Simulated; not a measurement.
Compare A (`COC(=O)C1CC1`) with its isomer B (`CC(=O)CC(C)=O`).

Calculated with an electronic-structure code (gas phase, PBE0-D4/def2-TZVP geometries, no zero-point term in ΔE). CCSD(T)/CBS is the MP2 limit (def2-TZVPP, def2-QZVPP) plus CCSD(T) − MP2 in def2-TZVPP, frozen cores. DFT in def2-TZVPP. B3LYP here is the variant with VWN-RPA as its local correlation; programs differ in this. Each species was taken in one conformer, which may not be the lowest.

A:

```xyz
15

C     1.7844    0.1507    1.7211
O     0.6514    0.2222    0.8651
C     0.7016   -0.5729   -0.2167
O     1.6313   -1.2981   -0.4564
C    -0.5015   -0.4524   -1.0634
C    -1.8538   -0.2137   -0.4395
C    -1.2030    0.8748   -1.2093
H     1.5888    0.8473    2.5336
H     2.6908    0.4352    1.1849
H     1.9110   -0.8612    2.1087
H    -0.4550   -1.0946   -1.9321
H    -1.8839   -0.1209    0.6377
H    -2.6896   -0.7383   -0.8839
H    -0.7908    1.7073   -0.6553
H    -1.5818    1.1147   -2.1944
```

B:

```xyz
15

C    -0.453   -2.016    0.830
C    -0.944   -0.757    0.184
O    -1.945   -0.182    0.529
C    -0.064   -0.193   -0.924
C     0.942    0.743   -0.265
C     0.502    2.166   -0.104
O     2.001    0.327    0.130
H    -0.515   -2.839    0.111
H    -1.052   -2.251    1.708
H     0.602   -1.909    1.096
H    -0.702    0.350   -1.622
H     0.488   -0.987   -1.427
H    -0.504    2.196    0.325
H     0.438    2.637   -1.090
H     1.207    2.713    0.518
```

Question: Which isomer does CCSD(T)/CBS put lower? Give the gap. (Estimate.)

Answer: The calculation gave: B, by 54.7 kJ/mol.

Question: Give E(B) − E(A) in kJ/mol with HF/def2-TZVPP, PBE0-D4, B2PLYP, B3LYP-D4, PBE-D4, CCSD(T)/def2-TZVPP, MP2/def2-TZVPP. (Best estimate.)

Answer: the program gave: HF/def2-TZVPP -60.3, PBE0-D4 -43.1, B2PLYP -56.5, B3LYP-D4 -61.5, PBE-D4 -52.9, CCSD(T)/def2-TZVPP -53.7, MP2/def2-TZVPP -45.3. None reverses the order clearly.

Largest T1 diagnostic: 0.015.

In def2-TZVPP, CCSD(T) changes the Hartree–Fock value by +6.6 kJ/mol (the triples alone add −0.8 kJ/mol) and MP2 changes it by +15.0 kJ/mol. From PBE to PBE0 (25 % exact exchange), in def2-TZVPP and without D4, E(B) − E(A) moves by +9.6 kJ/mol.

Wall-clock times of runs on species here (15 atoms): PBE0-D4/def2-TZVPP single point (2 runs), 2.5 to 2.9 s each; PBE-D4/def2-TZVPP single point (2 runs), 2.7 to 3.5 s each; B3LYP-D4/def2-TZVPP single point (2 runs), 3.8 to 4.3 s each; CCSD(T)/def2-TZVPP single point (2 runs), 8.5 to 9.5 s each; PBE0-D4/def2-TZVP relaxation (2 runs), 16 to 26 s each; PBE0-D4/def2-TZVP vibrational analysis, 4.7 min. They ran on one NVIDIA H100 GPU, with 2 threads of AMD EPYC 7R13. The hosts and some GPUs were shared, so the times are rough. The program was a development build.
